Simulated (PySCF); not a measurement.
Compound: benzylamine, C7H9N.
Bonds: N1–C2, C2–C3, C3–C4 (aromatic), C4–C5 (aromatic), C5–C6 (aromatic), C6–C7 (aromatic), C7–C8 (aromatic), C3–C8 (aromatic). Hydrogens: H9, H10 on N1; H11, H12 on C2; H13 on C4; H14 on C5; H15 on C6; H16 on C7; H17 on C8.

Level: wB97X-D/pcSseg-2 in PySCF, non-relativistic, on one gas-phase PBE0-D3(BJ)/def2-TZVP geometry that isn't relaxed in the solvent. The solvent is an IEF-PCM continuum (cavity from Bondi-type radii × 1.2). Only the electrostatic response of the medium enters.

Gas phase at wB97X-D/pcSseg-2: HOMO -8.61 eV, LUMO 1.40 eV, dipole 1.26 D.

Task: What does the continuum do to the energy, the frontier levels and the dipole at wB97X-D/pcSseg-2 in chloroform?

Result: 
```tsv
solvent	ε	E(solvent) − E(gas) (kcal/mol)	polarisation term (kcal/mol)	distortion of the solute (kcal/mol)	HOMO (eV)	LUMO (eV)	dipole (D)
chloroform	4.711	-4.34	-4.74	0.40	-8.63	1.45	1.47
```

The polarisation term is half the interaction of the solute with the surface charges that it induces; the rest is the cost of distorting the solute's density. The sum is the electrostatic part of solvation alone.

Task: Which radius a makes the point-dipole formula ΔE = −[(ε − 1)/(2ε + 1)]·μ²/a³ give the value in chloroform, with the gas-phase dipole?

Result: μ = 0.497 au and |ΔE| = 0.00692 Eh give a = 1.24 Å; the farthest nucleus lies 3.47 Å from the centroid of the nuclei, so such a sphere wouldn't even hold the nuclei. The formula assumes a rigid point dipole at the centre of a sphere.

The values belong to the conformer `[NH2:1][CH2:2][c:3]1[cH:4][cH:5][cH:6][cH:7][cH:8]1`: N1–C2–C3–C4 -85°, H–N1–C2–C3 59°, H–N1–C2–C3 -57°.

wB97X-D is run here without its empirical dispersion term; that term would change no orbital, density or response property at a fixed geometry.

Of two timed runs behind this (wB97X-D/pcSseg-2 NMR shielding; inputs of 17 atoms), the shorter took 1.8 min of wall time and the longer 2.4 min, on 2 threads of Intel Xeon at 2.7 GHz. The hosts were shared with other jobs.
